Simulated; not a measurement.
Values are calculated unless marked as measured or tabulated.
The lead ion Pb3+, configuration [Xe] 4f14 5d10 6s1. Code: a radial shooting solver on a logarithmic mesh with Libxc functionals. Model: Dirac Kohn-Sham, exchange-only B88, spin-unpolarised, spherical densities, finite nucleus; Fermi nuclear charge, rms radius 5.5012 fm.

Normalised radial functions P(r) = r R(r) (large component), r in bohr:

r          4f7/2    5d5/2    6s1/2
0.001716  0.0000   0.0000   0.0523
0.001998  0.0000   0.0000   0.0574
0.002308  0.0000   0.0001   0.0625
0.002665  0.0000   0.0001   0.0675
0.003103  0.0000   0.0002   0.0729
0.003583  0.0000   0.0003   0.0777
0.004171  0.0000   0.0004   0.0822
0.004817  0.0000   0.0006   0.0858
0.005608  0.0000   0.0009   0.0883
0.006477  0.0000   0.0013   0.0892
0.00754   0.0001   0.0020   0.0878
0.008708  0.0001   0.0030   0.0839
0.01006   0.0002   0.0044   0.0768
0.01171   0.0003   0.0066   0.0653
0.01352   0.0005   0.0097   0.0501
0.01574   0.0008   0.0143   0.0293
0.01818   0.0014   0.0204   0.0052
0.02116   0.0024   0.0295  -0.0242
0.02444   0.0040   0.0413  -0.0542
0.02845   0.0068   0.0581  -0.0857
0.03286   0.0111   0.0791  -0.1119
0.03795   0.0178   0.1056  -0.1305
0.04418   0.0291   0.1402  -0.1369
0.05102   0.0457   0.1788  -0.1258
0.0594    0.0721   0.2239  -0.0931
0.0686    0.1091   0.2673  -0.0421
0.07986   0.1652   0.3077   0.0276
0.09223   0.2390   0.3328   0.0985
0.1074    0.3434   0.3345   0.1619
0.124     0.4705   0.3025   0.1931
0.1432    0.6249   0.2302   0.1811
0.1667    0.8128   0.1082   0.1142
0.1925    1.0039  -0.0428   0.0072
0.2241    1.2015  -0.2184  -0.1249
0.2589    1.3630  -0.3698  -0.2299
0.3013    1.4819  -0.4753  -0.2762
0.348     1.5258  -0.4915  -0.2324
0.4051    1.4892  -0.4007  -0.0941
0.4679    1.3786  -0.2155   0.0915
0.5404    1.2084   0.0420   0.2754
0.6291    0.9878   0.3477   0.4021
0.7265    0.7663   0.6204   0.4111
0.8458    0.5458   0.8425   0.2868
0.9768    0.3675   0.9613   0.0642
1.137     0.2223   0.9815  -0.2265
1.313     0.1265   0.9137  -0.4924
1.529     0.0629   0.7780  -0.7043
1.766     0.0292   0.6185  -0.8061
2.039     0.0120   0.4554  -0.8034
2.374     0.0040   0.3014  -0.7048
2.741     0.0012   0.1854  -0.5547
3.192     0.0003   0.0991  -0.3800
3.686     0.0001   0.0483  -0.2337
4.291     0.0000   0.0195  -0.1205
4.955     0.0000   0.0070  -0.0548
5.769     0.0000   0.0019  -0.0197
6.662     0.0000   0.0004  -0.0061

4f7/2: eigenvalue -157.55 eV, 0 radial nodes, <r> = 0.457 bohr, 90 % of the charge inside 0.726 bohr. 5d5/2: eigenvalue -47.015 eV, 2 radial nodes at r = 0.185, 0.529 bohr, <r> = 1.30 bohr, 90 % of the charge inside 1.96 bohr. 6s1/2: eigenvalue -36.552 eV, 5 radial nodes at r = 0.0187, 0.0754, 0.194, 0.437, 1.01 bohr, <r> = 2.11 bohr, 90 % of the charge inside 3.02 bohr.

Timing: the calculation behind this took 0.17 s of wall time on one thread (processor not recorded).
